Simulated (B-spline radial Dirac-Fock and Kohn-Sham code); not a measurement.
# The Mt atom: differential elastic cross section for electrons at 110 keV

Level of theory: relativistic (Dirac) partial waves in the static field of the Dirac-Fock atom with Furness-McCarthy exchange, without polarisation or absorption potentials; a radial finite-basis atomic code.

```
θ (°)  dσ/dΩ (Å²/sr)  Sherman function
    0            238             0.000
  0.5            151             0.000
    1           63.1             0.000
    2           13.9             0.000
    4           1.88             0.000
    8          0.211             0.000
   12         0.0560            -0.001
   16         0.0220            -0.004
   24        0.00534            -0.001
   32        0.00186             0.027
   45       0.000542             0.123
   60       0.000227             0.146
   75       0.000140            -0.046
   90       0.000105            -0.328
  105       8.59e-05            -0.562
  120       7.50e-05            -0.675
  135       6.86e-05            -0.648
  150       6.50e-05            -0.500
  165       6.33e-05            -0.270
  180       6.27e-05             0.000
```

Task: What integrated cross sections go with this distribution?

Result: The total elastic cross section is 0.300 Å², the first transport cross section 0.00219 Å² and the second, weighted with (3/2) sin²θ, 0.00437 Å². The mean deflection is ⟨1 − cos θ⟩ = 0.00730, and 0.16 % of the collisions scatter beyond 90°.

Phase shifts modulo π (rad) for κ = −1 to −5: -0.669, 0.838, 0.082, -0.400, -0.745.

Values without a named source are computed, but for edge energies of neutral atoms, which are taken from tables.
